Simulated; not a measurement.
The numbers below are computed, except where a source is named.
Species: Al2+. Configuration: [He] 2s1 2p6 3s2 (not the ground configuration). Level of theory: non-relativistic Kohn-Sham, PBE, spin-polarised, spherical densities, point nucleus; open shells are filled with parallel spins first (a radial shooting solver on a logarithmic mesh with Libxc functionals).

X-ray form factor f0, the Fourier transform of the density (f0(0) = 11):

sin(theta)/lambda (1/angstrom)  f0 (electrons)
0.05                                    10.777
0.1                                     10.188
0.15                                     9.412
0.2                                      8.623
0.25                                     7.914
0.3                                      7.306
0.4                                      6.292
0.5                                      5.395
0.6                                      4.567
0.8                                      3.234
1                                        2.381
1.25                                     1.799
1.5                                      1.497
2                                        1.180

Cost: the calculation behind this needed 0.07 s of wall time on one thread (processor not recorded).
